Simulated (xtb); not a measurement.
Al2Cl2F4, singlet, at a GFN2-xTB geometry (such geometries of metal compounds can be far from the true shape); xtb with GFN2-xTB.

Here is a job for xtb.
```
$ xtb mol.xyz --gfn 2 --hess --json

# file mol.xyz
8

Al     1.45964656    -0.00886966     0.00954025
Al    -1.45964656     0.00886966    -0.00954025
Cl     0.00973733     1.60173173    -0.00065421
F      2.23181311    -0.01297337     1.45524415
F      2.25063673    -0.01426459    -1.42594686
Cl    -0.00973733    -1.60173173     0.00065421
F     -2.25063673     0.01426459     1.42594686
F     -2.23181311     0.01297337    -1.45524415
```

Q: What does xtb print? Leave out banner, timings and long lists.

A: 
```
   ID    Z sym.   atoms
    1   13 Al     1, 2
    2   17 Cl     3, 6
    3    9 F      4, 5, 7, 8

           -------------------------------------------------
          |                Calculation Setup                |
           -------------------------------------------------

           -------------------------------------------------
          |                 G F N 2 - x T B                 |
           -------------------------------------------------

          ...................................................
          :                      SETUP                      :
          :.................................................:
          :  # basis functions                  56          :
          :  # atomic orbitals                  52          :
          :  # shells                           20          :
          :  # electrons                        48          :
          :  max. iterations                   250          :
          :  Hamiltonian                  GFN2-xTB          :
          :  restarted?                      false          :
          :  GBSA solvation                  false          :
          :  PC potential                    false          :
          :  electronic temp.          300.0000000     K    :
          :  accuracy                    1.0000000          :
          :  -> integral cutoff          0.2500000E+02      :
          :  -> integral neglect         0.1000000E-07      :
          :  -> SCF convergence          0.1000000E-05 Eh   :
          :  -> wf. convergence          0.1000000E-03 e    :
          :  Broyden damping             0.4000000          :
          :  net charge                          0          :
          :  unpaired electrons                  0          :
          ...................................................

 iter      E             dE          RMSdq      gap      omega  full diag
   1    -30.6529541 -0.306530E+02  0.170E+01    8.51       0.0  T
   2    -30.7391820 -0.862279E-01  0.103E+01    8.75       1.0  T
   3    -30.7401290 -0.946988E-03  0.453E+00    8.13       1.0  T
   4    -30.7480138 -0.788483E-02  0.390E+00    8.24       1.0  T
   5    -30.7699152 -0.219014E-01  0.853E-01    8.81       1.0  T
   6    -30.7696861  0.229096E-03  0.344E-01    8.76       1.0  T
   7    -30.7698792 -0.193041E-03  0.235E-01    8.87       1.0  T
   8    -30.7700522 -0.172985E-03  0.398E-02    8.83       1.0  T
   9    -30.7700584 -0.626192E-05  0.883E-03    8.82       4.0  T
  10    -30.7700584  0.161803E-07  0.534E-03    8.82       6.6  T
  11    -30.7700585 -0.568080E-07  0.900E-04    8.82      39.3  T
  12    -30.7700585 -0.286970E-09  0.320E-04    8.82     110.3  T

   *** convergence criteria satisfied after 12 iterations ***

         :::::::::::::::::::::::::::::::::::::::::::::::::::::
         ::                     SUMMARY                     ::
         :::::::::::::::::::::::::::::::::::::::::::::::::::::
         :: total energy             -30.694003419640 Eh    ::
         :: gradient norm              0.000103240964 Eh/a0 ::
         :: HOMO-LUMO gap              8.818203050332 eV    ::
         ::.................................................::
         :: SCC energy               -30.770051656241 Eh    ::
         :: -> isotropic ES            0.149171972958 Eh    ::
         :: -> anisotropic ES          0.004678640437 Eh    ::
         :: -> anisotropic XC         -0.001514911374 Eh    ::
         :: -> dispersion             -0.007204275058 Eh    ::
         :: repulsion energy           0.076048236601 Eh    ::
         :: add. restraining           0.000000000000 Eh    ::
         :: total charge              -0.000000000000 e     ::
         :::::::::::::::::::::::::::::::::::::::::::::::::::::

           -------------------------------------------------
          |                Numerical Hessian                |
           -------------------------------------------------
step length          :   0.00500
[...]
 recommended (thermochemical) frequency scaling factor: 1.0
           -------------------------------------------------
          |             Thermodynamic Functions             |
           -------------------------------------------------

d2h symmetry found (for desy threshold:  0.10E+00) used in thermo

          ...................................................
          :                      SETUP                      :
          :.................................................:
          :  # frequencies                          18      :
          :  # imaginary freq.                       0      :
          :  linear?                             false      :
          :  only rotor calc.                    false      :
          :  symmetry                              d2h      :
          :  rotational number                       4      :
          :  scaling factor                  1.0000000      :
          :  rotor cutoff                   50.0000000 cm⁻¹ :
          :  imag. cutoff                  -20.0000000 cm⁻¹ :
          :.................................................:

    mode    ω/cm⁻¹     T·S(HO)/kcal·mol⁻¹    T·S(FR)/kcal·mol⁻¹   T·S(vib)
   ------------------------------------------------------------------------
       1     28.50    -1.76837 (  9.55%)    -1.22276 ( 90.45%)    -1.27485
       2     81.37    -1.15009 ( 87.52%)    -0.91216 ( 12.48%)    -1.12041
       3    112.18    -0.96325 ( 96.20%)    -0.81707 (  3.80%)    -0.95770
       4    113.56    -0.95620 ( 96.38%)    -0.81346 (  3.62%)    -0.95103
       5    128.22    -0.88625 ( 97.74%)    -0.77749 (  2.26%)    -0.88379
       6    167.55    -0.73428 ( 99.21%)    -0.69826 (  0.79%)    -0.73399
       7    174.27    -0.71227 ( 99.33%)    -0.68662 (  0.67%)    -0.71210
       8    174.85    -0.71040 ( 99.34%)    -0.68563 (  0.66%)    -0.71024
       9    178.68    -0.69830 ( 99.39%)    -0.67921 (  0.61%)    -0.69818
      10    215.13    -0.59620 ( 99.71%)    -0.62422 (  0.29%)    -0.59628
   ------------------------------------------------------------------------

   temp. (K)  partition function   enthalpy   heat capacity  entropy
                                   cal/mol     cal/K/mol   cal/K/mol   J/K/mol
 298.15  VIB  0.107E+05             5298.492     26.797     34.403
         ROT  0.235E+06              888.752      2.981     27.554
         INT  0.250E+10             6187.244     29.778     61.958
         TR   0.275E+28             1481.254      4.968     41.778
         TOT                        7668.4978    34.7461   103.7356   434.0295

       T/K    H(0)-H(T)+PV         H(T)/Eh          T*S/Eh         G(T)/Eh
   ------------------------------------------------------------------------
    298.15    0.122205E-01    0.258958E-01    0.492881E-01   -0.233923E-01
   ------------------------------------------------------------------------

         :::::::::::::::::::::::::::::::::::::::::::::::::::::
         ::                  THERMODYNAMIC                  ::
         :::::::::::::::::::::::::::::::::::::::::::::::::::::
         :: total free energy         -30.717395700283 Eh   ::
         ::.................................................::
         :: total energy              -30.694003419989 Eh   ::
         :: zero point energy           0.013675298367 Eh   ::
         :: G(RRHO) w/o ZPVE           -0.037067578661 Eh   ::
         :: G(RRHO) contrib.           -0.023392280294 Eh   ::
         :::::::::::::::::::::::::::::::::::::::::::::::::::::

           -------------------------------------------------
          | TOTAL ENERGY              -30.694003419989 Eh   |
          | TOTAL ENTHALPY            -30.668107592496 Eh   |
          | TOTAL FREE ENERGY         -30.717395700283 Eh   |
          | GRADIENT NORM               0.000104106681 Eh/α |
          | HOMO-LUMO GAP               8.818279084726 eV   |
           -------------------------------------------------

normal termination of xtb
```
